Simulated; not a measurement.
Results of a calculation; reference values are marked as such.
Bh V, 103 electrons, occupied as [Rn] 5f14 6d3.

Level of theory: scalar-relativistic Kohn-Sham, exchange-only LDA, spin-polarised, spherical densities, point nucleus; open shells are filled with parallel spins first (spin-orbit coupling, left out, can overturn this in heavy ions) (a radial shooting solver on a logarithmic mesh with Libxc functionals).

Energy parts (hartree):
part                    energy
total              -41534.3245
kinetic             53596.8192
electron-nucleus  -109378.0915
Hartree             14840.8547
exchange             -593.9068

Orbitals (lengths in bohr, moments of r in powers of bohr; r(90%) holds 90 % of the orbital's charge):
orbital,occ.,eigenvalue (hartree),<1/r>,<r>,r(90%)
1s down,1,-6273.411,169.6,0.01063,0.0201
1s up,1,-6273.411,169.6,0.01063,0.0201
2s up,1,-1250.231,39.92,0.04465,0.0705
2s down,1,-1250.228,39.92,0.04465,0.0705
2p up,3,-964.3116,29.46,0.04413,0.0725
2p down,3,-964.3086,29.46,0.04413,0.0725
3s up,1,-331.4421,14.34,0.1162,0.171
3s down,1,-331.4408,14.34,0.1162,0.171
3p up,3,-254.7490,11.49,0.1247,0.187
3p down,3,-254.7478,11.49,0.1247,0.187
3d up,5,-204.5855,10.43,0.1146,0.177
3d down,5,-204.5833,10.43,0.1146,0.177
4s up,1,-93.00857,6.271,0.2484,0.355
4s down,1,-93.00591,6.271,0.2484,0.355
4p up,3,-68.19645,5.187,0.2760,0.398
4p down,3,-68.19386,5.187,0.2760,0.398
4d up,5,-49.09783,4.659,0.2849,0.419
4d down,5,-49.09484,4.659,0.2849,0.419
4f up,7,-30.67035,4.312,0.2721,0.415
4f down,7,-30.66758,4.312,0.2721,0.415
5s up,1,-23.96213,2.948,0.4949,0.696
5s down,1,-23.95631,2.948,0.4949,0.696
5p up,3,-15.81585,2.436,0.5696,0.807
5p down,3,-15.81038,2.436,0.5695,0.807
5d up,5,-9.02668,2.064,0.6493,0.939
5d down,5,-9.02018,2.065,0.6490,0.938
6s up,1,-5.11613,1.288,1.048,1.48
6s down,1,-5.07980,1.296,1.043,1.47
6p up,3,-3.09986,0.9891,1.316,1.88
6p down,3,-3.03084,1.001,1.303,1.86
5f up,7,-2.81509,1.574,0.8304,1.28
5f down,7,-2.79679,1.583,0.8244,1.26
6d up,3,-1.55408,0.6897,1.830,2.68
6d down,0,-1.44785,0.6991,1.815,2.67

The highest occupied level is 6d up at -42.289 eV. Summed over all electrons, <r^2> = 47.18 bohr^2, which gives a Langevin (diamagnetic) susceptibility term of -37.4 x 10^-6 cm^3/mol. The density falls to 0.001 e/bohr^3 at r = 3.41 bohr.

The calculation behind this took 0.43 s on one thread (processor not recorded).
